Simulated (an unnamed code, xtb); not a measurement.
## Relative energy of two isomers of C5H6N4

Structure X: `N#CCCc1nc[nH]n1`, a singlet. Structure Y: `C[C@H](C#N)c1ncn[nH]1`, a singlet. Both are isolated molecules in the gas phase, relaxed with PBE-D3(BJ)/def2-SVP; the shapes shown needn't be the lowest conformers.

X (Å):

| atom | x (Å) | y (Å) | z (Å) |
| --- | --- | --- | --- |
| C | 1.2583 | -0.7552 | -3.3711 |
| C | 1.8395 | -1.5666 | -2.3012 |
| C | 1.8426 | -0.8578 | -0.9299 |
| C | 0.4565 | -0.6517 | -0.4016 |
| C | -1.5459 | -1.0576 | 0.1396 |
| N | 0.7919 | -0.0896 | -4.2144 |
| N | -0.4826 | -1.6521 | -0.3856 |
| N | -1.2460 | 0.2381 | 0.4243 |
| N | 0.0295 | 0.5205 | 0.0812 |
| H | 1.2499 | -2.5040 | -2.2165 |
| H | 2.8724 | -1.8484 | -2.5937 |
| H | 2.3555 | 0.1211 | -0.9827 |
| H | 2.4149 | -1.4967 | -0.2243 |
| H | -2.5294 | -1.5071 | 0.3273 |
| H | -1.8411 | 0.9681 | 0.8209 |

Y (Å):

```csv
atom,x (Å),y (Å),z (Å)
C,2.1878,0.1847,-1.5078
C,0.6989,-0.0824,-1.8173
C,-0.1467,1.0867,-1.5428
C,0.1846,-1.2883,-1.0657
C,-0.0710,-3.2115,-0.2429
N,-0.8336,2.0017,-1.2926
N,0.7653,-2.4838,-1.0424
N,-1.1270,-2.5446,0.2298
N,-0.9452,-1.3193,-0.3067
H,2.3210,0.4631,-0.4450
H,2.7552,-0.7445,-1.7017
H,2.5805,0.9994,-2.1449
H,0.6004,-0.3029,-2.9047
H,0.0979,-4.2673,0.0044
H,-1.6056,-0.5598,-0.1191
```

Question: Estimate E(Y) − E(X) at the level CCSD(T)/def2-SVP + ΔMP2/def2-TZVPP.

Answer: Too close to call at this level: CCSD(T)/def2-SVP + ΔMP2/def2-TZVPP gives E(Y) − E(X) = +5.36 kJ/mol.

Level by level:

```json
{"level": "GFN2-xTB", "geometry": "GFN2-xTB", "E(Y) − E(X) (kJ/mol)": "+2.98", "departure from the last row (kJ/mol)": "−2.39", "job, with rough time for the two": "optimisation"}
{"level": "HF/STO-3G", "geometry": "GFN2-xTB", "E(Y) − E(X) (kJ/mol)": "+7.15", "departure from the last row (kJ/mol)": "+1.78", "job, with rough time for the two": "single point, 0.46 s"}
{"level": "r2SCAN-D4/def2-SVP", "geometry": "GFN2-xTB", "E(Y) − E(X) (kJ/mol)": "+9.83", "departure from the last row (kJ/mol)": "+4.47", "job, with rough time for the two": "single point, 4.4 s"}
{"level": "PBE-D3(BJ)/def2-SVP", "geometry": "PBE-D3(BJ)/def2-SVP", "E(Y) − E(X) (kJ/mol)": "+7.15", "departure from the last row (kJ/mol)": "+1.79", "job, with rough time for the two": "optimisation, 41 s"}
{"level": "HF/def2-SVP", "geometry": "PBE-D3(BJ)/def2-SVP", "E(Y) − E(X) (kJ/mol)": "+11.06", "departure from the last row (kJ/mol)": "+5.70", "job, with rough time for the two": "part of the CCSD(T) run"}
{"level": "MP2/def2-SVP", "geometry": "PBE-D3(BJ)/def2-SVP", "E(Y) − E(X) (kJ/mol)": "+4.06", "departure from the last row (kJ/mol)": "−1.30", "job, with rough time for the two": "part of the CCSD(T) run"}
{"level": "CCSD(T)/def2-SVP", "geometry": "PBE-D3(BJ)/def2-SVP", "E(Y) − E(X) (kJ/mol)": "+5.32", "departure from the last row (kJ/mol)": "−0.05", "job, with rough time for the two": "single point"}
{"level": "CCSD(T)/def2-SVP + ΔMP2/def2-TZVPP", "geometry": "PBE-D3(BJ)/def2-SVP", "E(Y) − E(X) (kJ/mol)": "+5.36", "departure from the last row (kJ/mol)": "", "job, with rough time for the two": "single point, 2.2 min"}
```

As drawn, both hold the same kinds of bond in the same numbers. Structure X has 0 methyl groups, Y 1.

The largest departure from CCSD(T)/def2-SVP + ΔMP2/def2-TZVPP is that of HF/def2-SVP, 5.70 kJ/mol. The last row adds to CCSD(T) the change of the MP2 difference between the two basis sets, here +0.05 kJ/mol.

With thermal terms from frequencies at re-optimised GFN2-xTB minima (ideal gas, soft modes damped towards free rotors, one conformer each, 298.15 K, 1 atm): on the last row, ΔE + ΔZPE = +5.02, ΔH = +5.75, ΔG = +4.68 kJ/mol.

The correlated steps freeze 9 core orbitals. Mirror images aren't counted in ΔG. Programs: unnamed code, xtb 6.7.1; the last row on 4 threads of Arm Neoverse V2 on a shared host.

Wall-clock times with 15 atoms in the input: unnamed code (10 runs), 0.22 to 53 s each. They ran on 4 threads of Arm Neoverse V2. The times give a sense of scale. The machines were shared with other jobs. The unnamed code was a development build.
